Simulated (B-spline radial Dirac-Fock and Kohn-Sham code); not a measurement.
**Bk²⁺ 5s: cross section and angular parameters**

System: the Bk²⁺ ion, [Rn] 5f9; threshold 409.7 eV (orbital energy of the model). Level of theory: Dirac-Hartree-Slater photoionisation with a Latter tail; cross sections with all multipoles, angular parameters from the dipole term and its interference with E2; a radial atomic solver.

Input file task.json (cfg lists n, l and occupation; rrms is the nuclear radius in fm):

```json
{"items": [{
  "Z": 97,
  "q": 2,
  "cfg": [[1, 0, 2], [2, 0, 2], [2, 1, 6], [3, 0, 2], [3, 1, 6], [3, 2, 10], [4, 0, 2], [4, 1, 6], [4, 2, 10], [4, 3, 14], [5, 0, 2], [5, 1, 6], [5, 2, 10], [5, 3, 9], [6, 0, 2], [6, 1, 6]],
  "A": 247,
  "rrms": 5.8153,
  "do": "xps",
  "hv": [60, 62.0, 80, 94.4, 109.0, 128.0, 130.0, 150, 180.0, 186.0, 242.0, 281.0, 300, 313.0, 345.0, 608.0, 1253.6, 2000, 2500.0, 2984.4, 3350.0, 3560.0, 3750.0, 5110.0, 5410.0, 5430.0, 6000, 7400.0, 9360.0, 12100.0]
}]}
```

Launch: `python xray2_run.py task.json out`

| hν (eV) | σ (kb) | β | γ |
| --- | --- | --- | --- |
| 608 | 30.8 | 0.775 | 0.319 |
| 1253.6 | 13.7 | 1.382 | 0.702 |
| 2000 | 7.04 | 1.539 | 0.730 |
| 2500 | 5.10 | 1.598 | 0.705 |
| 2984.4 | 3.87 | 1.634 | 0.662 |
| 3350 | 3.21 | 1.654 | 0.620 |
| 3560 | 2.91 | 1.663 | 0.595 |
| 3750 | 2.68 | 1.671 | 0.572 |
| 5110 | 1.61 | 1.715 | 0.412 |
| 5410 | 1.47 | 1.722 | 0.379 |
| 5430 | 1.46 | 1.722 | 0.376 |
| 6000 | 1.23 | 1.733 | 0.315 |
| 7400 | 0.857 | 1.755 | 0.178 |
| 9360 | ? | ? | ? |
| 12100 | 0.353 | 1.793 | -0.113 |

Question: Give the values at 9360 eV.

Answer: σ = 0.564 kb, β = 1.775, γ = 0.027.

Values without a named source are computed, but for edge energies of neutral atoms, which are taken from tables.
